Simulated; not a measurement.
## Molecular dynamics of BClH5OP

The input (input.yaml):

```yaml
crystal:
  periodic: [false, false, false]
  atoms:
    - { symbol: B, position_ang: [-0.016304, 0.241773, 0.091151] }
    - { symbol: Cl, position_ang: [-0.157562, -0.609837, 2.153147] }
    - { symbol: H, position_ang: [1.161067, 0.243166, -0.128286] }
    - { symbol: O, position_ang: [-0.879613, -0.417172, -0.723081] }
    - { symbol: H, position_ang: [-1.811871, -0.407941, -0.478144] }
    - { symbol: P, position_ang: [-0.503294, 2.275133, 0.429657] }
    - { symbol: H, position_ang: [-1.732512, 2.319132, 1.156557] }
    - { symbol: H, position_ang: [0.319017, 2.696094, 1.513286] }
    - { symbol: H, position_ang: [-0.410428, 0.817454, 1.427514] }
basis:
  gaussian: { orbitals: def2-SVP }
hamiltonian:
  xc: b3lyp
md:
  timestep: 0.5
  n_steps: 200
  ensemble: nve
  temperature: 300.0
  initial_velocities: maxwell_boltzmann
  seed: 11423
```

Run as:

```bash
$ dft run input.yaml --threads 2 --pin off --max-ram 3072MiB --backend cpu --events-out ev --progress --plain --runs-dir out
```

It starts at the highest image of a converged band. Of that band: The profile has 2 maxima (images 3, 5) with wells between them (image 4): this band takes more than one step, which may be the mechanism or a detour left from its start path. Neighbouring images differ by up to 1.9 eV, so the band resolves the path poorly. A vibrational analysis at the climbing image gives one clearly imaginary mode, 817i cm⁻¹: a first-order saddle point.

Output, in part (one step line in 4, the closing report, with atoms numbered from 0):

```
md step     0: t =     0.00 fs  T =   300.0 K  F+E_penalty+E_count = -24608.47289821 eV  E_kin = 0.271446 eV  conserved = -24608.20145221 eV  (26 SCF iters)
md step     4: t =     2.00 fs  T =   247.0 K  F+E_penalty+E_count = -24608.42436379 eV  E_kin = 0.223459 eV  conserved = -24608.20090520 eV  (31 SCF iters)
md step     8: t =     4.00 fs  T =   193.9 K  F+E_penalty+E_count = -24608.37610306 eV  E_kin = 0.175400 eV  conserved = -24608.20070354 eV  (25 SCF iters)
md step    12: t =     6.00 fs  T =   199.7 K  F+E_penalty+E_count = -24608.38166354 eV  E_kin = 0.180713 eV  conserved = -24608.20095084 eV  (31 SCF iters)
md step    16: t =     8.00 fs  T =   203.9 K  F+E_penalty+E_count = -24608.38566206 eV  E_kin = 0.184501 eV  conserved = -24608.20116132 eV  (31 SCF iters)
md step    20: t =    10.00 fs  T =   175.9 K  F+E_penalty+E_count = -24608.35972956 eV  E_kin = 0.159152 eV  conserved = -24608.20057733 eV  (31 SCF iters)
md step    24: t =    12.00 fs  T =   232.5 K  F+E_penalty+E_count = -24608.41116185 eV  E_kin = 0.210365 eV  conserved = -24608.20079697 eV  (30 SCF iters)
md step    28: t =    14.00 fs  T =   328.6 K  F+E_penalty+E_count = -24608.49866791 eV  E_kin = 0.297347 eV  conserved = -24608.20132094 eV  (31 SCF iters)
md step    32: t =    16.00 fs  T =   354.0 K  F+E_penalty+E_count = -24608.52124488 eV  E_kin = 0.320316 eV  conserved = -24608.20092915 eV  (30 SCF iters)
md step    36: t =    18.00 fs  T =   386.4 K  F+E_penalty+E_count = -24608.55039992 eV  E_kin = 0.349649 eV  conserved = -24608.20075137 eV  (27 SCF iters)
md step    40: t =    20.00 fs  T =   490.4 K  F+E_penalty+E_count = -24608.64444594 eV  E_kin = 0.443686 eV  conserved = -24608.20075964 eV  (29 SCF iters)
md step    44: t =    22.00 fs  T =   661.7 K  F+E_penalty+E_count = -24608.79975849 eV  E_kin = 0.598703 eV  conserved = -24608.20105582 eV  (30 SCF iters)
md step    48: t =    24.00 fs  T =   842.7 K  F+E_penalty+E_count = -24608.96334746 eV  E_kin = 0.762485 eV  conserved = -24608.20086261 eV  (30 SCF iters)
md step    52: t =    26.00 fs  T =  1054.7 K  F+E_penalty+E_count = -24609.15538143 eV  E_kin = 0.954301 eV  conserved = -24608.20108019 eV  (29 SCF iters)
md step    56: t =    28.00 fs  T =  1261.9 K  F+E_penalty+E_count = -24609.34301782 eV  E_kin = 1.141759 eV  conserved = -24608.20125834 eV  (29 SCF iters)
md step    60: t =    30.00 fs  T =  1421.1 K  F+E_penalty+E_count = -24609.48730794 eV  E_kin = 1.285844 eV  conserved = -24608.20146366 eV  (28 SCF iters)
md step    64: t =    32.00 fs  T =  1490.1 K  F+E_penalty+E_count = -24609.54976530 eV  E_kin = 1.348257 eV  conserved = -24608.20150860 eV  (29 SCF iters)
md step    68: t =    34.00 fs  T =  1482.1 K  F+E_penalty+E_count = -24609.54206470 eV  E_kin = 1.341007 eV  conserved = -24608.20105817 eV  (30 SCF iters)
md step    72: t =    36.00 fs  T =  1500.5 K  F+E_penalty+E_count = -24609.55891784 eV  E_kin = 1.357666 eV  conserved = -24608.20125164 eV  (30 SCF iters)
md step    76: t =    38.00 fs  T =  1523.4 K  F+E_penalty+E_count = -24609.57958543 eV  E_kin = 1.378362 eV  conserved = -24608.20122346 eV  (30 SCF iters)
md step    80: t =    40.00 fs  T =  1557.2 K  F+E_penalty+E_count = -24609.60985152 eV  E_kin = 1.408944 eV  conserved = -24608.20090722 eV  (30 SCF iters)
md step    84: t =    42.00 fs  T =  1654.9 K  F+E_penalty+E_count = -24609.69881479 eV  E_kin = 1.497424 eV  conserved = -24608.20139080 eV  (30 SCF iters)
md step    88: t =    44.00 fs  T =  1715.4 K  F+E_penalty+E_count = -24609.75371742 eV  E_kin = 1.552143 eV  conserved = -24608.20157422 eV  (30 SCF iters)
md step    92: t =    46.00 fs  T =  1704.4 K  F+E_penalty+E_count = -24609.74316072 eV  E_kin = 1.542183 eV  conserved = -24608.20097805 eV  (27 SCF iters)
md step    96: t =    48.00 fs  T =  1753.4 K  F+E_penalty+E_count = -24609.78731071 eV  E_kin = 1.586509 eV  conserved = -24608.20080122 eV  (30 SCF iters)
md step   100: t =    50.00 fs  T =  1886.4 K  F+E_penalty+E_count = -24609.90834515 eV  E_kin = 1.706843 eV  conserved = -24608.20150209 eV  (30 SCF iters)
md step   104: t =    52.00 fs  T =  1941.2 K  F+E_penalty+E_count = -24609.95797871 eV  E_kin = 1.756442 eV  conserved = -24608.20153624 eV  (30 SCF iters)
md step   108: t =    54.00 fs  T =  1924.7 K  F+E_penalty+E_count = -24609.94231298 eV  E_kin = 1.741549 eV  conserved = -24608.20076378 eV  (30 SCF iters)
md step   112: t =    56.00 fs  T =  2000.7 K  F+E_penalty+E_count = -24610.01146187 eV  E_kin = 1.810257 eV  conserved = -24608.20120536 eV  (30 SCF iters)
md step   116: t =    58.00 fs  T =  2092.8 K  F+E_penalty+E_count = -24610.09492548 eV  E_kin = 1.893563 eV  conserved = -24608.20136285 eV  (30 SCF iters)
md step   120: t =    60.00 fs  T =  2135.0 K  F+E_penalty+E_count = -24610.13319219 eV  E_kin = 1.931834 eV  conserved = -24608.20135869 eV  (30 SCF iters)
md step   124: t =    62.00 fs  T =  2152.2 K  F+E_penalty+E_count = -24610.14864681 eV  E_kin = 1.947392 eV  conserved = -24608.20125435 eV  (30 SCF iters)
md step   128: t =    64.00 fs  T =  2164.6 K  F+E_penalty+E_count = -24610.16046706 eV  E_kin = 1.958543 eV  conserved = -24608.20192401 eV  (26 SCF iters)
md step   132: t =    66.00 fs  T =  2043.7 K  F+E_penalty+E_count = -24610.05067535 eV  E_kin = 1.849199 eV  conserved = -24608.20147605 eV  (30 SCF iters)
md step   136: t =    68.00 fs  T =  1895.4 K  F+E_penalty+E_count = -24609.91528263 eV  E_kin = 1.714960 eV  conserved = -24608.20032220 eV  (30 SCF iters)
md step   140: t =    70.00 fs  T =  1958.5 K  F+E_penalty+E_count = -24609.97309373 eV  E_kin = 1.772054 eV  conserved = -24608.20103988 eV  (30 SCF iters)
md step   144: t =    72.00 fs  T =  2104.9 K  F+E_penalty+E_count = -24610.10609354 eV  E_kin = 1.904551 eV  conserved = -24608.20154259 eV  (30 SCF iters)
md step   148: t =    74.00 fs  T =  2201.0 K  F+E_penalty+E_count = -24610.19305004 eV  E_kin = 1.991490 eV  conserved = -24608.20156033 eV  (30 SCF iters)
md step   152: t =    76.00 fs  T =  2234.5 K  F+E_penalty+E_count = -24610.22328585 eV  E_kin = 2.021850 eV  conserved = -24608.20143572 eV  (30 SCF iters)
md step   156: t =    78.00 fs  T =  2207.9 K  F+E_penalty+E_count = -24610.19938848 eV  E_kin = 1.997742 eV  conserved = -24608.20164656 eV  (30 SCF iters)
md step   160: t =    80.00 fs  T =  2076.2 K  F+E_penalty+E_count = -24610.07985213 eV  E_kin = 1.878613 eV  conserved = -24608.20123920 eV  (30 SCF iters)
md step   164: t =    82.00 fs  T =  1946.0 K  F+E_penalty+E_count = -24609.96137965 eV  E_kin = 1.760791 eV  conserved = -24608.20058836 eV  (26 SCF iters)
md step   168: t =    84.00 fs  T =  1953.9 K  F+E_penalty+E_count = -24609.96907868 eV  E_kin = 1.767962 eV  conserved = -24608.20111700 eV  (30 SCF iters)
md step   172: t =    86.00 fs  T =  2001.3 K  F+E_penalty+E_count = -24610.01209518 eV  E_kin = 1.810847 eV  conserved = -24608.20124806 eV  (30 SCF iters)
md step   176: t =    88.00 fs  T =  2033.8 K  F+E_penalty+E_count = -24610.04147464 eV  E_kin = 1.840257 eV  conserved = -24608.20121746 eV  (30 SCF iters)
md step   180: t =    90.00 fs  T =  2069.0 K  F+E_penalty+E_count = -24610.07310385 eV  E_kin = 1.872040 eV  conserved = -24608.20106353 eV  (30 SCF iters)
md step   184: t =    92.00 fs  T =  2123.5 K  F+E_penalty+E_count = -24610.12301119 eV  E_kin = 1.921425 eV  conserved = -24608.20158581 eV  (30 SCF iters)
md step   188: t =    94.00 fs  T =  2103.5 K  F+E_penalty+E_count = -24610.10452679 eV  E_kin = 1.903329 eV  conserved = -24608.20119798 eV  (30 SCF iters)
md step   192: t =    96.00 fs  T =  2090.8 K  F+E_penalty+E_count = -24610.09261452 eV  E_kin = 1.891762 eV  conserved = -24608.20085213 eV  (30 SCF iters)
md step   196: t =    98.00 fs  T =  2168.9 K  F+E_penalty+E_count = -24610.16397024 eV  E_kin = 1.962462 eV  conserved = -24608.20150816 eV  (30 SCF iters)
md step   200: t =   100.00 fs  T =  2201.5 K  F+E_penalty+E_count = -24610.19379199 eV  E_kin = 1.991969 eV  conserved = -24608.20182319 eV  (28 SCF iters)
Total energy: -24610.19405890 eV, -904.4079502758 hartree
Atom 0 at     0.137006    -1.455046     0.360569 Å, force     0.696116    -0.942057     0.130622 eV/Å
Atom 1 at    -0.095674    -1.174815     2.104682 Å, force    -0.139472     0.090649    -0.095151 eV/Å
Atom 2 at     0.874613    -2.345147     0.050656 Å, force     0.406265     0.175689    -0.066514 eV/Å
Atom 3 at    -0.569522    -0.818086    -0.578941 Å, force    -1.405219     0.008006     1.020317 eV/Å
Atom 4 at    -1.386043    -0.591651    -0.064219 Å, force     0.443224     0.675305    -0.980736 eV/Å
Atom 5 at    -0.810920     3.614477     0.446330 Å, force     0.581429     0.519631    -0.570561 eV/Å
Atom 6 at    -1.433663     3.938226    -0.823850 Å, force     0.189265    -0.170550     0.319837 eV/Å
Atom 7 at     0.363352     3.002877    -0.175982 Å, force    -0.516455     0.289369     0.216268 eV/Å
Atom 8 at    -0.182701     4.938180     0.519362 Å, force    -0.255154    -0.646042     0.025919 eV/Å
Dipole moment:    -0.166878     0.134308    -0.108402 e Å
```

The run went to its last step. The conserved energy stayed within 0.13 meV per atom of its start (net change -0.041 meV per atom), so the integration is sound. The kinetic energy rose, since the run started high on the potential surface and went downhill. It ends in pieces (BClH2O + H3P), so much of that is their flight and rotation, not heat. A run of 0.1 ps of so small a system gives no equilibrium averages. The orbitals stay closed-shell, which can raise the energy where a bond breaks towards radicals; this wasn't checked here.

Between its relaxed ends the band would form B1–P6, Cl2–H9 and break B1–Cl2, P6–H9. These pairs go: B1–P6 2.12 → 5.16 Å, Cl2–H9 1.62 → 6.32 Å, B1–Cl2 2.24 → 1.78 Å, P6–H9 1.77 → 1.47 Å. In the last frame they stand as before the step (other bonds may differ from the relaxed reactants and products). It ends as BClH2O + H3P. Pairs count as bonded within 1.25 times the sum of covalent radii (0.12 Å more for H–H).

Last frame:

```xyz
9
Properties=species:S:1:pos:R:3
B 0.137 -1.455 0.361
Cl -0.096 -1.175 2.105
H 0.875 -2.345 0.051
O -0.570 -0.818 -0.579
H -1.386 -0.592 -0.064
P -0.811 3.615 0.446
H -1.434 3.938 -0.824
H 0.363 3.003 -0.176
H -0.183 4.938 0.519
```

The run took 4.8 min on 2 threads of Intel(R) Xeon(R) Platinum 8488C (Sapphire Rapids) (shared host), peak memory 0.19 GiB.
